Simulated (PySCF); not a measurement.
C₂H₉BFN, neutral, multiplicity 1.

```xyz
14

B      0.0988    -0.1444     0.0000
F      1.4789     0.1535     0.0000
C     -0.4004    -0.8215     1.3736
H     -1.4981    -0.9342     1.4381
H      0.0230    -1.8371     1.4578
H     -0.0660    -0.2676     2.2709
C     -0.4004    -0.8215    -1.3736
H      0.0230    -1.8371    -1.4578
H     -1.4981    -0.9342    -1.4381
H     -0.0660    -0.2676    -2.2709
N     -0.5543     1.4269     0.0000
H     -1.5761     1.4226     0.0000
H     -0.2303     1.9324     0.8283
H     -0.2303     1.9324    -0.8283
```

Coordinates come from a B3LYP-D3(BJ)/def2-SVP optimisation. The structure was generated by enumeration; whether it is a known compound was not checked.

Level of theory: PBE/pcSseg-1 in PySCF. Non-relativistic, no solvent.

Computed absolute GIAO shielding of each atom: isotropic value and principal components (ppm):
```csv
atom,σ(iso),σ11,σ22,σ33,span
B1,90.5,78.7,96.3,96.5,17.8
F2,347.1,304.9,306.4,430.0,125.1
C3,173.8,164.6,169.8,187.0,22.4
H4,31.7,28.5,29.7,36.8,8.3
H5,31.0,27.5,28.8,36.6,9.1
H6,31.6,28.5,29.4,37.0,8.6
C7,173.8,164.6,169.8,187.0,22.4
H8,31.0,27.5,28.8,36.6,9.1
H9,31.7,28.5,29.7,36.8,8.3
H10,31.6,28.5,29.4,37.0,8.6
N11,194.4,183.1,184.7,215.4,32.3
H12,29.2,24.7,25.9,37.1,12.4
H13,29.1,24.4,26.1,36.8,12.4
H14,29.1,24.4,26.1,36.8,12.4
```
